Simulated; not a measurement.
Values are calculated unless marked as measured or tabulated.
Bk-, configuration [Rn] 5f10 7s2. Code: a radial shooting solver on a logarithmic mesh with Libxc functionals. Model: scalar-relativistic Kohn-Sham, PBE, spin-polarised, spherical densities, finite nucleus; open shells are filled with parallel spins first (spin-orbit coupling, left out, can overturn this in heavy ions); Fermi nuclear charge, rms radius 5.82 fm (estimated from 0.836 A^(1/3) + 0.57 fm); hard spherical wall at 2 bohr.

Local quantities along the radius. ELF = 1/(1 + alpha^2) is the electron localisation function; alpha = (tau - tau_W)/tau_unif compares the Pauli kinetic energy density with that of the uniform gas (summed over spins). tau is taken from the large components.

```
   r/bohr * ELF (the largest magnitude, 0.999, reaches the edge; | marks zero)
 0.001303 |                                                      *
 0.001684 |                                                      *
 0.002192 |                                                      *
 0.002855 |                                                      *
 0.003717 |                                                      *
 0.004801 |                                                     *
 0.006252 |                                                     *
 0.008141 |                                                 *
   0.0106 |                                       *
   0.0138 |                        *
  0.01783 |                 *
  0.02322 |                        *
  0.03023 |                                    *
  0.03937 |                                        *
  0.05085 |                                *
  0.06621 |                   *
  0.08622 |                          *
   0.1123 |                                     *
    0.145 |                              *
   0.1888 |                *
   0.2459 |                                *
   0.3202 |                                     *
   0.4136 |                     *
   0.5386 |                     *
   0.7013 |                              *
   0.9132 |                            *
     1.18 |                          *
    1.536 |                                *
```

On this mesh the ELF has minima near r = 0.018, 0.066, 0.19, 0.47, 1.2 bohr, which separate the shells, and maxima near 0.039 (0.74), 0.11 (0.70), 0.28 (0.70), 0.70 (0.56), 1.5 (0.60).

Time and hardware: the calculation behind this took 0.39 s of wall time on one thread (processor not recorded).
